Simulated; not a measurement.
# A basis-limit estimate, worked out

An elementary step of CH₄BFO, closed shell (CH₄BFO ([CH3][B]([OH])[F]) → CH₂BF ([CH2][B][F]) + H₂O (still joined by a long B–O bond); bonds formed: O2–H4; bonds broken: C3–H4; bonds weakened to dative contacts: B1–O2). “Start” is the structure reached by relaxing down from the saddle towards the reactants; PBE0-D4/def2-TZVP structures. The saddle:

```csv
atom,x (Å),y (Å),z (Å)
B1,-0.3930,0.4351,0.4198
O2,-0.2930,-1.0642,0.8342
C3,0.2852,0.5181,-0.8561
H4,-0.1251,-0.9631,-0.2874
F5,-1.2473,1.1243,1.1507
H6,0.4726,-1.3139,1.3677
H7,1.2195,-0.0150,-1.0284
H8,0.0813,1.2786,-1.6004
```

Basis: def2-TZVPP and def2-QZVPP; cores frozen in the correlated methods.

Energies in eV:

| quantity | saddle | start |
| --- | --- | --- |
| Hartree–Fock, triple zeta (X = 3) | -6510.57841 | -6515.04036 |
| Hartree–Fock, quadruple zeta (X = 4) | -6510.87972 | -6515.34552 |
| MP2 correlation, X = 3 | -21.41018 | -20.74390 |
| MP2 correlation, X = 4 | -23.09626 | -22.42364 |
| CCSD(T) correlation, X = 3 | -22.64672 | -22.02868 |

Question: Work out the barrier at the basis limit: extrapolate Hartree–Fock as E(X) = E∞ + A exp(−7.88 √X) and the MP2 correlation as E(X) = E∞ + B X^−2.97 (the exponents that Neese and Valeev fitted for def2-TZVPP and QZVPP), then add CCSD(T) − MP2 in triple zeta.

Answer: Each step is linear, so take the differences first (saddle − start): Hartree–Fock 4.46195 (X = 3) and 4.46580 (X = 4); MP2 correlation -0.66628 and -0.67262; CCSD(T) correlation -0.61804.
Two points give E∞ = E(4) + w [E(4) − E(3)], with w = 1/(exp(7.88 (2 − √3)) − 1) = 0.1377 for Hartree–Fock and w = 1/((4/3)^2.97 − 1) = 0.7407 for the correlation.
Hartree–Fock: 4.46580 + 0.1377 × 0.00385 = 4.4663 eV.
MP2 correlation: -0.67262 + 0.7407 × (-0.00634) = -0.6773 eV.
CCSD(T) − MP2: -0.61804 − (-0.66628) = 0.0482 eV.
Sum: 4.4663 + (-0.6773) + 0.0482 = 3.8372 eV, or 88.49 kcal/mol. Plain CCSD(T) in triple zeta gives 3.8439 eV, so the larger basis shifts the result by -0.0067 eV.

The T1 diagnostic stays at or below 0.013.

Labels in which every atom is bracketed show which atoms are joined, not bond orders.

For scale, one of the runs: CCSD(T)/def2-TZVPP, 180 basis functions, launched by `dft run in.yaml --threads 2 --pin off --events-out ev --progress --plain --max-ram 4352MiB`. Hardware: 2 CPU threads of an Arm Neoverse V1, shared host. Wall time 51 s; peak host memory 1.9 GiB.
